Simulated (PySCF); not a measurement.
Finite-field polarisability of B⁺ (boron, charge +1)

[He] 2s2, closed-shell 1S. All numbers are calculated (PySCF 2.14, no relativity, point nucleus, in dyall-av2z (11s7p2d, 42 functions)). Frozen: 1s2. Energy changes in a uniform field (μhartree):

```tsv
axis	F (au)	HF	MP2	CCSD	CCSD(T)
x	0.0042	-101.091	-94.155	-84.317	-84.317
x	0.0084	-404.411	-376.680	-337.350	-337.350
```

Question: Derive α along x at CCSD(T) from the two fields.

Answer: With ΔE = −αF²/2 − γF⁴/24, α = −(16 ΔE(F) − ΔE(2F))/(6F²) = 9.559 bohr³.

Question: And the mean polarisability at each level?

Answer: HF 11.46, MP2 10.67, CCSD 9.559, CCSD(T) 9.559 bohr³.

A double-zeta set is small for polarisabilities.
